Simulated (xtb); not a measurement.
xtb was given this input, for tert-butylamine set to a triplet (two unpaired electrons) at a fixed geometry. This is an excited state: the molecule's ground state is a closed-shell singlet.
```
$ xtb mol.xyz --gfn 0 --uhf 2 --json

# file mol.xyz
16

C      0.08310000     1.16550000    -0.87060000
C     -0.08400000    -0.01460000     0.10120000
C     -0.45890000    -1.27650000    -0.67830000
C      1.22110000    -0.24270000     0.86620000
N     -1.13600000     0.22250000     1.08670000
H      0.87130000     0.95930000    -1.58990000
H      0.34270000     2.07280000    -0.32720000
H     -0.84220000     1.34360000    -1.41650000
H     -0.59770000    -2.10360000     0.01180000
H      0.32230000    -1.53320000    -1.38830000
H     -1.38770000    -1.12450000    -1.22350000
H      1.09430000    -1.06230000     1.56730000
H      1.49420000     0.64910000     1.42590000
H      2.02880000    -0.48300000     0.18060000
H     -0.92620000     1.05200000     1.63260000
H     -2.02520000     0.37560000     0.62220000
```

Q: What total energy does GFN0-xTB (xtb) give?

A: -17.2646 Eh

Q: What is the computed partial charges in atom order (GFN0-xTB)?

A: C1 -0.48, C2 0.56, C3 -0.42, C4 -0.42, N5 -1.15, H6 0.12, H7 0.13, H8 0.13, H9 0.16, H10 0.11, H11 0.13, H12 0.16, H13 0.13, H14 0.11, H15 0.37, H16 0.37
